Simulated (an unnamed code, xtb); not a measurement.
# Ligand exchange: C3H6O + SnH(CH3)(OH)2 → C2H4O2 + SnH(CH3)2(OH)

Species: C3H6O (acetone) `CC(C)=O`, singlet; SnH(CH3)(OH)2, singlet; C2H4O2 (acetic acid) `CC(=O)O`, singlet; SnH(CH3)2(OH), singlet. The partners trade CH3 for OH: C–CH3 and Sn–OH bonds give way to C–OH and Sn–CH3.

Shapes, held fixed at every level: PBE0-D4/def2-TZVP. Flexible molecules stand in one conformer, not always the lowest. Programs: unnamed code, xtb 6.7.1. The zero-point and thermal change to 298 K, harmonic and unscaled (PBE0-D4/def2-TZVP), is +1.6 kJ/mol.

```tsv
level	kind	ΔH(298 K) (kJ/mol)	less CCSD(T)/def2-TZVPP
GFN2-xTB	semi-empirical	+1.4	+2.2
HF/def2-SVP	Hartree–Fock	-16.5	-15.7
BHLYP-D4/def2-TZVPP	global hybrid	+0.3	+1.1
r2SCAN0-D4/def2-TZVPP	global hybrid	-6.1	-5.3
wB97M-V/def2-TZVPP	range-separated hybrid	-2.3	-1.5
wB97X-V/def2-TZVPP	range-separated hybrid	-1.0	-0.2
MP2/def2-SVP	perturbation theory	-9.2	-8.4
CCSD/def2-TZVPP	coupled cluster or CI	-0.1	+0.7
CCSD(T)/def2-TZVPP	coupled cluster or CI	-0.8	0.0
```

The highest level, CCSD(T)/def2-TZVPP, gives ΔH(298 K) = -0.8 kJ/mol; the levels span -16.5 to +1.4. That is about zero within the method's error. They disagree on the sign: 2 of 9 are positive. The column of differences is taken from that level and isn't an error. No measured value is set beside it here. For atoms past krypton def2 sets carry core potentials with scalar relativity. Outer-core shells of Sn are correlated in most correlated rows, in sets that cover them unevenly.

Run times: 37 timed runs behind this, on 1 to 4 threads of various Arm Neoverse and Intel Xeon processors (where recorded). Among them: CCSD(T)/def2-TZVPP single point in the unnamed code (4 runs, 8 to 12 atoms), 15 s to 4.9 min each on 2 to 4 threads. Each time covers all that its run computed. Some hosts were shared, so the times are rough. The unnamed code was a development build.
